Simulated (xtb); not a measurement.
xtb input:

```bash
xtb mol.xyz --gfn 1 --sp --chrg 0 --uhf 1
```
mol.xyz:
```
2

Si    -0.00000000    -0.00000000    -0.10196874
H      0.00000000     0.00000000     1.42756239
```

### Question
What final total energy does it print?

### Answer
-2.22445 Eh (GFN1-xTB).
